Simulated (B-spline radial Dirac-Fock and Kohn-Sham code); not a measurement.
## At⁷⁺: M4-N45N45 lines in intermediate coupling

System: astatine as At⁷⁺, [Xe] 4f14 5d10.

Input of the calculation (task.json; shells as n, l, electrons):

```json
{"items": [{
  "Z": 85,
  "q": 7,
  "cfg": [[1, 0, 2], [2, 0, 2], [2, 1, 6], [3, 0, 2], [3, 1, 6], [3, 2, 10], [4, 0, 2], [4, 1, 6], [4, 2, 10], [4, 3, 14], [5, 0, 2], [5, 1, 6], [5, 2, 10]],
  "A": 210,
  "rrms": 5.5391,
  "do": ["binding", "quiet", "double"]
}]}
```

Command: `python xray_run.py task.json out`

Calculated with a radial finite-basis atomic code, using Dirac-Fock ΔSCF + Breit + QED. The two-hole levels come from diagonalising the Coulomb interaction among the jj configurations; intensities are independent-particle Coulomb rates. Kinetic energies are from the vacuum level. Correlation and solid-state effects are left out.

| kinetic energy (eV) | J | leading jj holes (weight) | leading LS term (weight) | intensity (%) |
| --- | --- | --- | --- | --- |
| 1695.7 | 0 | N4N4 (0.98) | ¹S0 (0.53) | 8.3 |
| 1706.3 | 2 | N4N4 (0.99) | ³F2 (0.59) | 25.5 |
| 1729.4 | 4 | N4N5 (0.99) | ¹G4 (0.87) | 29.1 |
| 1730.2 | 1 | N4N5 (1.00) | ³P1 (1.00) | 8.9 |
| 1732.0 | 2 | N4N5 (0.99) | ³P2 (0.51) | 13.1 |
| 1736.1 | 3 | N4N5 (1.00) | ³F3 (1.00) | 14.4 |
| 1750.4 | 0 | N5N5 (0.98) | ³P0 (0.53) | 0.0 |
| 1758.8 | 2 | N5N5 (1.00) | ¹D2 (0.49) | 0.4 |
| 1762.6 | 4 | N5N5 (0.99) | ³F4 (0.87) | 0.1 |

The strongest line, by its leading LS label ¹G4, lies at 1729.4 eV. The mean weight of the leading component is 0.99 in jj and 0.71 in LS coupling, so jj labels describe these levels better.
